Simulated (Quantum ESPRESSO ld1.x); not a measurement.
Results of a calculation; reference values are marked as such.
Task: The aim is the actinium ion Ac+ in [Rn] 7s2. This ld1.x (Quantum ESPRESSO 7.5) run was made with `OMP_NUM_THREADS=1 ld1.x < ld1.in > ld1.out`. Can the result be used? Name any fault.

```
 &input
    zed=89.0,
    iswitch=1,
    rel=0,
    dft='BLYP',
    config='[Rn] 7s2 7p2',
    prefix='ld1',
    max_out_wfc=37,
    file_charge='ld1.rho',
 /
```

Output (excerpt):

```
     Program LD1 v.7.5 starts

     Message from routine scf:
     warning: convergence not achieved
     --------------------------- All-electron run ----------------------------

     atomic number is 89.00
     dft =BLYP   lsd =0 sic =0 latt =0  beta=0.20 tr2=1.0E-14
     Exchange-correlation= BLYP
                           (   1   3   1   3   0   0   0)
     mesh =2013 r(mesh) = 100.21959 a.u. xmin = -7.00 dx = 0.00800
     1 Ry =  13.60569312 eV

     n l     nl                  e(Ry)          e(Ha)          e(eV)
     1 0     1S 1( 2.00)     -6891.0424     -3445.5212    -93757.4079
     2 0     2S 1( 2.00)     -1185.9272      -592.9636    -16135.3622
     2 1     2P 1( 6.00)     -1145.9374      -572.9687    -15591.2728
     3 0     3S 1( 2.00)      -294.7955      -147.3978     -4010.8972
     3 1     3P 1( 6.00)      -275.3886      -137.6943     -3746.8526
     4 0     4S 1( 2.00)       -72.4098       -36.2049      -985.1855
     4 1     4P 1( 6.00)       -63.5819       -31.7910      -865.0763
     3 2     3D 1(10.00)      -239.1249      -119.5625     -3253.4605
     5 0     5S 1( 2.00)       -15.4474        -7.7237      -210.1722
     5 1     5P 1( 6.00)       -12.1436        -6.0718      -165.2227
     4 2     4D 1(10.00)       -47.1625       -23.5812      -641.6778
     6 0     6S 1( 2.00)        -2.3826        -1.1913       -32.4171
     5 2     5D 1(10.00)        -6.4506        -3.2253       -87.7655
     4 3     4F 1(14.00)       -24.5436       -12.2718      -333.9323
     6 1     6P 1( 6.00)        -1.4692        -0.7346       -19.9893
     7 0     7S 1( 2.00)        -0.1232        -0.0616        -1.6759
     7 1     7P 1( 2.00)        -0.0000        -0.0000        -0.0000

     final scf error:  2.2E-04 reached in 201 iterations

     Etot =  -47453.780516 Ry,  -23726.890258 Ha, -645641.575232 eV

     Ekin =   47445.599393 Ry,   23722.799696 Ha,  645530.265371 eV
     Encl = -112595.534655 Ry,  -56297.767328 Ha,-1531940.291538 eV
     Eh   =   18522.615708 Ry,    9261.307854 Ha,  252013.025152 eV
     Exc  =    -826.460961 Ry,    -413.230481 Ha,  -11244.574217 eV
```

Result: No (not converged). The line at issue: config='[Rn] 7s2 7p2'. The string holds 90 electrons for Z = 89, so the species has charge -1 and is not the one meant. The extra electrons are not bound, and the cycle does not converge. The sound input gives -23726.810 hartree.

Of two timed runs behind this (1 unconverged or failed), the shorter lasted 1.1 s of wall time and the longer 2.3 s, on one thread of Intel Xeon at 2.6 GHz. The hosts were shared, so the times are rough.
